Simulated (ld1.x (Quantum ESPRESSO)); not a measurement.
**berkelium (Bk), ultrasoft: configuration errors across variants**

```json
{
 "Element": "berkelium (Bk)",
 "Generator": "ld1.x (Quantum ESPRESSO) 7.5",
 "Type": "ultrasoft",
 "Functional": "BLYP",
 "Relativity": "scalar-relativistic",
 "Frozen core": "[Xe] 4f14 5d10",
 "Valence charge": "19",
 "Reference configuration": "5f9 6s2 6p6 6d0 7s1 7p1",
 "Partial waves": "6s (bound): rcut 1.70, rcutus 2.05 bohr; 7s (bound): rcut 1.70, rcutus 2.05 bohr; 6p (bound): rcut 2.20, rcutus 2.30 bohr; 7p (bound): rcut 2.20, rcutus 2.30 bohr; 6d (bound, empty): rcut 3.05, rcutus 4.15 bohr; 6d channel at 0.3 Ry: rcut 3.05, rcutus 4.15 bohr; 5f (bound): rcut 0.75, rcutus 0.95 bohr; 5f channel at 2.15 Ry: rcut 0.75, rcutus 0.95 bohr",
 "Local potential": "all-electron potential smoothed inside 1.30 bohr (lloc = -2)",
 "Core correction": "Bessel-smoothed model core inside 0.90 bohr",
 "Augmentation charge": "PSQ, inside the norm-conserving radii"
}
```

All-electron excitation energies from the reference (eV): (1) 5f9 6s2 6p6 6d0 7s2 7p0 -3.246; (2) 5f9 6s2 6p6 6d0 7s1 7p0 3.265; (3) 5f9 6s2 6p6 6d0 7s0 7p0 15.577; (4) 5f8 6s2 6p6 6d0 7s0 7p0 39.992; (5) 5f9 6s2 6p6 6d0 7s0 7p1 7.558.

The overlap operator is not positive definite (basis up to 400 Ry) in “base”, “all radii but the core radius scaled by about 0.95 (s 1.94, p 2.18, d 3.92, f 0.90 bohr, rcut 1.60/2.08/2.88/0.70); local potential all-electron potential smoothed inside 1.22 bohr (lloc = -2)”, “all radii but the core radius scaled by about 1.05 (s 2.16, p 2.42, d 4.36, f 1.00 bohr, rcut 1.78/2.30/3.20/0.78); local potential all-electron potential smoothed inside 1.36 bohr (lloc = -2)”, “all radii but the core radius scaled by about 1.09 (s 2.24, p 2.52, d 4.54, f 1.04 bohr, rcut 1.86/2.40/3.34/0.82); local potential all-electron potential smoothed inside 1.42 bohr (lloc = -2)”. Such files are unfit for use, however small their errors in these radial tests.

6 further variants failed, have other tests or too few solved ones, and are left out.

The file “all radii but the core radius scaled by about 1.09 (s 2.24, p 2.52, d 4.54, f 1.04 bohr, rcut 1.86/2.40/3.34/0.82); local potential all-electron potential smoothed inside 1.42 bohr (lloc = -2)” misses its own reference levels by 0.3 eV.

Errors AE − PS in meV (a dash: test not solved or not reliable):

| change | (1) | (2) | (3) | (4) | (5) | bound ghosts |
| --- | --- | --- | --- | --- | --- | --- |
| base | -8.4 | -2.8 | -32 | -26 | -19 | not determined (overlap not positive) |
| all radii but the core radius scaled by about 0.95 (s 1.94, p 2.18, d 3.92, f 0.90 bohr, rcut 1.60/2.08/2.88/0.70); local potential all-electron potential smoothed inside 1.22 bohr (lloc = -2) | +3.7 | -2.4 | -4.3 | – | – | not determined (overlap not positive) |
| all radii but the core radius scaled by about 1.05 (s 2.16, p 2.42, d 4.36, f 1.00 bohr, rcut 1.78/2.30/3.20/0.78); local potential all-electron potential smoothed inside 1.36 bohr (lloc = -2) | -3.7 | -2.8 | -35 | -33 | -18 | not determined (overlap not positive) |
| all radii but the core radius scaled by about 1.09 (s 2.24, p 2.52, d 4.54, f 1.04 bohr, rcut 1.86/2.40/3.34/0.82); local potential all-electron potential smoothed inside 1.42 bohr (lloc = -2) | – | – | – | – | – | not determined (overlap not positive) |

Q: Give the same row for: all radii but the core radius scaled by about 1.17 (s 2.40, p 2.70, d 4.86, f 1.12 bohr, rcut 1.98/2.58/3.56/0.88); local potential all-electron potential smoothed inside 1.52 bohr (lloc = -2).

A: -6.5, -3.7, -14, –, –; bound ghosts: not determined (overlap not positive). Its overlap operator is not positive definite in a basis up to 400 Ry (lowest eigenvalue p -0.06, d -7.05), so the file is unfit for use: the generalised eigenproblem breaks down once the basis is large enough, and its test numbers describe a broken file.

Timing: 5 timed runs behind this needed 2.5 to 4.4 s of wall time each (median 3.5 s), on one thread (processor not recorded).
